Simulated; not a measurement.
Pu III, configuration [Hg] 5f6 6p4 6f2 (not the ground configuration).

Method: scalar-relativistic Kohn-Sham, r2SCAN, spin-unpolarised, spherical densities, finite nucleus; meta-GGA in the generalised Kohn-Sham scheme; Fermi nuclear charge, rms radius 5.8948 fm; computed with a radial shooting solver on a logarithmic mesh with Libxc functionals.

Energy parts (hartree):
part                       energy
total                 -29549.2709
kinetic                35021.4492
electron-nucleus      -74962.5926
Hartree                10881.7950
exchange-correlation    -489.9226

Orbitals (lengths in bohr, moments of r in powers of bohr; <r^-3> diverges for s and p1/2; r(90%) holds 90 % of the orbital's charge):
| orbital | occ. | eigenvalue (hartree) | <r^4> | r(90%) | <r> | <r^-3> |
|---|---|---|---|---|---|---|
| 1s | 2 | -4495.857 | 1.748e-07 | 0.0245 | 0.01322 | - |
| 2s | 2 | -849.7594 | 0.00002367 | 0.0868 | 0.05548 | - |
| 2p | 6 | -701.1234 | 0.00002202 | 0.0851 | 0.05199 | 52100 |
| 3s | 2 | -217.3069 | 0.0008320 | 0.210 | 0.1431 | - |
| 3p | 6 | -176.1145 | 0.001009 | 0.221 | 0.1478 | 12770 |
| 3d | 10 | -141.3630 | 0.0007831 | 0.208 | 0.1347 | 1387 |
| 4s | 2 | -57.08247 | 0.01660 | 0.442 | 0.3092 | - |
| 4p | 6 | -43.59058 | 0.02324 | 0.481 | 0.3336 | 3396 |
| 4d | 10 | -30.31668 | 0.02909 | 0.511 | 0.3460 | 338.2 |
| 4f | 14 | -16.41964 | 0.03249 | 0.526 | 0.3405 | 76.11 |
| 5s | 2 | -13.53685 | 0.2960 | 0.905 | 0.6416 | - |
| 5p | 6 | -9.33898 | 0.4884 | 1.03 | 0.7222 | 811.6 |
| 5d | 10 | -4.96393 | 0.9881 | 1.23 | 0.8438 | 66.77 |
| 5f | 6 | -1.02337 | 7.627 | 2.03 | 1.282 | 7.193 |
| 6s | 2 | -2.80482 | 6.766 | 1.98 | 1.401 | - |
| 6p | 4 | -1.76587 | 14.73 | 2.41 | 1.690 | 139.4 |
| 6d | 0 | -0.78087 | 66.10 | 3.53 | 2.396 | 7.385 |
| 6f | 2 | -0.25724 | 1385 | 7.59 | 5.226 | 0.3285 |
| 7s | 0 | -0.73947 | 182.2 | 4.52 | 3.202 | - |
| 7p | 0 | -0.51795 | 443.5 | 5.65 | 4.016 | 22.43 |

The highest occupied level is 6f at -7.000 eV. The configuration is held as typed, so some empty levels lie below it. The electron density at the nucleus is 8.022e+06 e/bohr^3 (large components only). The density falls to 0.001 e/bohr^3 at r = 5.68 bohr.

Time and hardware: the run behind this took 0.17 s of wall time on one thread of Arm Neoverse V2. The host was shared with other jobs.
